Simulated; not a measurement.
Total energies of AlEt2(SiH3) (C4H13AlSi) from the program at PBE-D4/def2-TZVPD, gas phase (1 Eh = 27.2114 eV = 2625.5 kJ/mol). The reference geometry is relaxed at PBE-D4/def2-SVP.

| state | geometry | energy (Eh) |
| --- | --- | --- |
| charge 0 singlet | reference | -691.72397 |
| charge -1 doublet | reference | -691.73092 |
| free Al atom (doublet) | – | -242.22767 |
| free C atom (triplet) | – | -37.79605 |
| free H atom (doublet) | – | -0.49962 |
| free Si atom (triplet) | – | -289.22297 |

Work out the vertical electron affinity, to the doublet.

E(charge 0 singlet) − E(charge -1 doublet) = -691.72397 − (-691.73092) = 0.00695 Eh = 0.19 eV.

What is the binding energy per atom against free atoms?

Atoms: 1 × (-242.22767) + 4 × (-37.79605) + 13 × (-0.49962) + 1 × (-289.22297) = -689.12990 Eh. Binding: -689.12990 − (-691.72397) = 2.59407 Eh = 70.59 eV, or 3.72 eV for each of 19 atoms (no zero-point energy, no counterpoise term).

At PBE-D4/def2-TZVPD the highest occupied level of the charge -1 doublet lies above zero (up to 2.01 eV). Energy differences disagree on whether the electron is bound (positive means bound): 0.19 eV (vertical, to the charge 0 singlet, at PBE-D4/def2-TZVPD), but -0.16 eV at ωB97X-V/def2-TZVPD.

Cost: of two timed runs behind this (PBE-D4/def2-TZVPD single point; inputs of 19 atoms), the shorter took 13 s of wall time and the longer 23 s, on one NVIDIA H100 GPU, with 2 threads of AMD EPYC 7R13. The hosts and some GPUs were shared, so the times are rough. The program was a development build.
